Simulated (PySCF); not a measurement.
Species: `CC[C@@H]1CC[SiH2][C@@H](F)C1`. The columns A, B, C and D hold Mulliken, IAO, Hirshfeld and ESP-fitted charges (e) of one PBE0/pcSseg-1 density (PySCF), in a shuffled order. Coordinates in Å (GFN2-xTB); the density's dipole moment is (-0.06, -1.19, 1.20) D.

```csv
atom,x,y,z,A,B,C,D
C1,-2.941,0.478,0.435,-0.417,-0.253,-0.117,-0.181
C2,-1.857,-0.586,0.576,-0.246,-0.210,-0.064,-0.069
C3,-0.519,-0.207,-0.075,-0.104,-0.352,-0.024,+0.285
C4,0.391,-1.439,-0.134,-0.245,-0.183,-0.067,-0.241
C5,1.602,-1.248,-1.049,-0.538,-0.496,-0.159,-0.131
Si6,2.663,0.218,-0.479,+0.737,+0.651,+0.332,+0.277
C7,1.343,1.541,-0.047,-0.083,-0.050,-0.025,+0.113
F8,0.903,2.127,-1.236,-0.339,-0.348,-0.123,-0.259
C9,0.143,0.950,0.681,-0.268,-0.186,-0.080,-0.403
H10,-3.035,0.789,-0.603,+0.138,+0.112,+0.040,+0.036
H11,-2.722,1.357,1.037,+0.134,+0.113,+0.037,+0.040
H12,-3.899,0.080,0.762,+0.142,+0.115,+0.041,+0.063
H13,-1.692,-0.802,1.634,+0.124,+0.108,+0.034,+0.023
H14,-2.219,-1.504,0.106,+0.128,+0.114,+0.036,+0.022
H15,-0.719,0.126,-1.100,+0.127,+0.121,+0.031,+0.038
H16,-0.194,-2.290,-0.497,+0.131,+0.121,+0.037,+0.053
H17,0.727,-1.686,0.878,+0.121,+0.115,+0.033,+0.067
H18,1.247,-1.077,-2.067,+0.147,+0.146,+0.040,+0.048
H19,2.184,-2.170,-1.074,+0.146,+0.141,+0.038,+0.068
H20,3.396,-0.095,0.754,-0.130,-0.077,-0.081,-0.089
H21,3.548,0.730,-1.524,-0.112,-0.074,-0.075,-0.080
H22,1.751,2.374,0.538,+0.138,+0.121,+0.036,+0.074
H23,-0.592,1.744,0.832,+0.137,+0.132,+0.038,+0.141
H24,0.478,0.607,1.662,+0.133,+0.118,+0.041,+0.109
```

Problem. Which column most likely holds the ESP-fitted charges?

Solution. D. Σ q r misses the density's dipole by 0.03 D (D), 0.72 D (C), 1.94 D (A), 2.32 D (B). Charges fitted to the outside potential are the only set here that is tied to the molecule's multipoles.

Problem. And the Hirshfeld charges?

Solution. C. The mean sizes are 0.068 e (C), 0.121 e (D), 0.186 e (B), 0.207 e (A), and Hirshfeld charges are commonly the smallest of these schemes.

As computed, A = IAO, B = Mulliken, C = Hirshfeld, D = ESP-fitted. Hydrogens on carbon: IAO +0.12 to +0.15, Mulliken +0.11 to +0.15, Hirshfeld +0.03 to +0.04, ESP-fitted +0.02 to +0.14 e.

The Hirshfeld scheme weights the molecular density at each point by an atom's share of the summed free-atom densities. The Mulliken scheme gives each basis function's population to the atom it is centred on and halves the overlap population of two atoms between them.

Isolated species at its GFN2-xTB geometry (one conformer only).

Time and hardware: the PBE0/pcSseg-1 NMR shielding run behind this (24 atoms in its input) took 48 s of wall time on one thread of Intel Xeon Platinum 8581C, with a peak memory of 1.1 GiB. The host was shared with other jobs.
